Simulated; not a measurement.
Results of a calculation; reference values are marked as such.
Neutral actinium, 89 electrons, occupied as [Rn] 6d1 7s2.

Code: a radial shooting solver on a logarithmic mesh with Libxc functionals. Model: scalar-relativistic Kohn-Sham, LDA (Slater exchange, Perdew-Wang correlation), spin-polarised, spherical densities, finite nucleus; open shells are filled with parallel spins first (spin-orbit coupling, left out, can overturn this in heavy ions); Fermi nuclear charge, rms radius 5.6697 fm; hard spherical wall at 8 bohr.

Energy parts (eV):
| part | energy |
|---|---|
| total | -698745.89 |
| kinetic | 809990.05 |
| electron-nucleus | -1759231.16 |
| Hartree | 262243.88 |
| exchange-correlation | -11748.65 |

Orbitals (lengths in bohr, moments of r in powers of bohr; r(90%) holds 90 % of the orbital's charge):
| orbital | occ. | eigenvalue (eV) | r(90%) |
|---|---|---|---|
| 1s down | 1 | -106908.5 | 0.0265 |
| 1s up | 1 | -106908.5 | 0.0265 |
| 2s up | 1 | -19739.34 | 0.0940 |
| 2s down | 1 | -19739.33 | 0.0940 |
| 2p up | 3 | -16593.87 | 0.0910 |
| 2p down | 3 | -16593.86 | 0.0910 |
| 3s up | 1 | -4921.628 | 0.228 |
| 3s down | 1 | -4921.623 | 0.228 |
| 3p up | 3 | -4040.287 | 0.238 |
| 3p down | 3 | -4040.281 | 0.238 |
| 3d up | 5 | -3232.388 | 0.223 |
| 3d down | 5 | -3232.380 | 0.223 |
| 4s up | 1 | -1221.211 | 0.484 |
| 4s down | 1 | -1221.202 | 0.484 |
| 4p up | 3 | -932.7156 | 0.524 |
| 4p down | 3 | -932.7062 | 0.524 |
| 4d up | 5 | -628.1128 | 0.559 |
| 4d down | 5 | -628.1019 | 0.559 |
| 4f up | 7 | -300.1631 | 0.590 |
| 4f down | 7 | -300.1515 | 0.590 |
| 5s up | 1 | -261.6236 | 1.01 |
| 5s down | 1 | -261.5931 | 1.01 |
| 5p up | 3 | -174.2128 | 1.15 |
| 5p down | 3 | -174.1828 | 1.15 |
| 5d up | 5 | -79.2886 | 1.41 |
| 5d down | 5 | -79.2551 | 1.40 |
| 6s up | 1 | -39.9500 | 2.28 |
| 6s down | 1 | -39.7964 | 2.27 |
| 6p up | 3 | -19.5360 | 2.87 |
| 6p down | 3 | -19.2645 | 2.86 |
| 7s up | 1 | -3.4694 | 5.59 |
| 7s down | 1 | -3.1236 | 5.63 |
| 6d up | 1 | -1.7872 | 5.01 |
| 6d down | 0 | -1.4005 | 5.06 |
| 7p up | 0 | 0.2632 | 6.22 |
| 7p down | 0 | 0.5144 | 6.24 |
| 7d up | 0 | 6.2645 | 6.69 |
| 7d down | 0 | 6.4608 | 6.70 |

The highest occupied level is 6d up at -1.787 eV. The pressure on the wall is 0.871 GPa. Spin moment in Bohr magnetons: 1. Summed over all electrons, <r^2> = 101.5 bohr^2, which gives a Langevin (diamagnetic) susceptibility term of -80.4 x 10^-6 cm^3/mol.

Cost: the run behind this took 0.33 s of wall time on one thread (processor not recorded).
